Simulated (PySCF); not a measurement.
**Electron correlation in Ds⁹⁵⁺ (darmstadtium, charge +95)**

[Ne] 3s2 3p3, high-spin 4S determinant. All numbers are calculated (PySCF 2.14, the non-relativistic Hamiltonian (point nucleus), in an even-tempered Gaussian basis (16 s from 41 bohr⁻², ratio 2.5; 10 p from 54 bohr⁻², ratio 2.5; 4 d from 200 bohr⁻², ratio 2.7; 4 f from 300 bohr⁻², ratio 2.7)). Frozen: 1s2; 13 electrons correlated; the 17 highest virtual orbitals of each spin left out.

| level | correlation energy (mhartree) |
| --- | --- |
| CCSD | -543.85 |
| (T) | -0.36 |
| CCSD(T) | -544.21 |

Diagnostics: T1 = 6.8e-05, D1 = 0.0002, largest double amplitude 0.015.

A non-relativistic calculation at this Z misses sizeable relativistic shifts. Spin-orbit coupling is strong in this species (close to jj coupling), so the high-spin LS determinant is a model state, not a physical level.

Cost of the coupled-cluster step: roughly 22 core-seconds, for 13 correlated electrons.

Iterations:

```
CC2 = 0
CCSD nocc = (np.int64(8), np.int64(5)), nmo = (76, 76)
frozen orbitals [[0, 77, 78, 79, 80, 81, 82, 83, 84, 85, 86, 87, 88, 89, 90, 91, 92, 93], [0, 77, 78, 79, 80, 81, 82, 83, 84, 85, 86, 87, 88, 89, 90, 91, 92, 93]]
max_cycle = 100
direct = 0
conv_tol = 1e-08
conv_tol_normt = 1e-06
diis_space = 8
diis_start_cycle = 0
Init t2, MP2 energy = -0.527948290217777
Init E_corr(UCCSD) = -0.527948290217779
cycle = 1  E_corr(UCCSD) = -0.541378272501072  dE = -0.0134299823  norm(t1,t2) = 0.00522807
cycle = 2  E_corr(UCCSD) = -0.543452331664882  dE = -0.00207405916  norm(t1,t2) = 0.000870218
cycle = 3  E_corr(UCCSD) = -0.54385300088495  dE = -0.00040066922  norm(t1,t2) = 0.000149044
cycle = 4  E_corr(UCCSD) = -0.543851577536158  dE = 1.42334879e-06  norm(t1,t2) = 2.07123e-06
cycle = 5  E_corr(UCCSD) = -0.543851578044539  dE = -5.08381559e-10  norm(t1,t2) = 5.43604e-09
UCCSD converged
E(UCCSD) = -26060.77561945384  E_corr = -0.5438515780445392
UCCSD(T) correction = -0.000363217094658609
```

At this charge a non-relativistic calculation is a model, useful for the Z dependence of the correlation energy.

Spin-orbit coupling is strong in this species, so the high-spin LS determinant is a model state.
